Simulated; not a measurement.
Basis-set extrapolation for `BN(C)[SiH3]` (PBE0-D4/def2-TZVP geometry, frozen core). Multiplicity 1, RHF reference.

|  | def2-TZVPP | def2-QZVPP |
| --- | --- | --- |
| HF | -410.690739 | -410.706165 |
| MP2 correlation | -0.621251 | -0.662543 |
| CCSD(T) correlation | -0.697654 | not run |

Energies in hartree. Use E(X) = E(∞) + A·exp(−7.88·√X) for Hartree–Fock and E(X) = E(∞) + B·X^(−2.97) for correlation, with X = 3 and 4, and add CCSD(T) minus MP2 of the smaller set to the MP2 limit.

Q: What is the CCSD(T) energy at the basis-set limit?

A: HF limit: -410.706165 + (-0.015426) × 0.13774 = -410.70829. MP2 limit: -0.662543 + (-0.041292) × 0.74074 = -0.69313. Higher-order term: -0.697654 − (-0.621251) = -0.07640. Total: -411.47782 hartree, 234.8 kJ/mol below CCSD(T)/def2-TZVPP.

Wall-clock times of runs on this molecule (12 atoms): PBE0-D4/def2-TZVPP single point, 4.9 s; CCSD(T)/def2-TZVPP single point, 11 min. They ran on 2 threads (processor not recorded). The program was a development build.
